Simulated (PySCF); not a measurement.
Al2(mu-Br)2(H)4 (Al2Br2H4), SMILES [Br][AlH2].[Br][AlH2] (of the two monomers; the molecule is their bridged dimer), neutral, multiplicity 1.

The structure is a stationary point at B3LYP-D3(BJ)/def2-SVP. The isomer is the one that the SMILES or the coordinates give; other isomers of the formula were not compared.

These are TDDFT-PBE/def2-SVPD in PySCF values and carry that method's errors.

Vertical excitations. The molecule is in vacuum. State labels are in the subgroup C2v.

### Question
Give excitation energies, oscillator strengths and character. (An estimate is asked for; the answer gives what the named calculation found.)

### Answer

| state | symmetry | energy (eV) | λ (nm) | f | main pairs |
|---|---|---|---|---|---|
| S1 | B2 | 5.16 | 240 | 0.000 | HOMO→LUMO 100 % |
| S2 | B1 | 5.61 | 221 | 0.000 | HOMO→LUMO+1 99 % |
| S3 | A2 | 5.78 | 215 | 0.000 | HOMO−1→LUMO 99 % |
| S4 | A1 | 6.07 | 204 | 0.000 | HOMO→LUMO+2 81 % |
| S5 | A2 | 6.13 | 202 | 0.000 | HOMO−3→LUMO 100 % |
| S6 | A1 | 6.15 | 202 | 0.008 | HOMO−2→LUMO 89 % |
| S7 | A1 | 6.24 | 199 | 0.014 | HOMO−1→LUMO+1 87 % |
| S8 | A2 | 6.56 | 189 | 0.000 | HOMO−2→LUMO+1 95 % |
| S9 | A2 | 6.67 | 186 | 0.000 | HOMO→LUMO+4 94 % |
| S10 | B1 | 6.69 | 185 | 0.000 | HOMO−1→LUMO+2 99 % |
| T1 | B2 | 4.98 | 249 | 0 | HOMO→LUMO 99 % |
| T2 | B1 | 5.43 | 228 | 0 | HOMO→LUMO+1 99 % |
| T3 | A2 | 5.51 | 225 | 0 | HOMO−1→LUMO 97 % |
| T4 | A1 | 5.86 | 212 | 0 | HOMO→LUMO+2 58 %, HOMO−1→LUMO+1 39 % |
Triplets are in the Tamm–Dancoff approximation, which puts them higher than full response would, so one can lie above its singlet here.
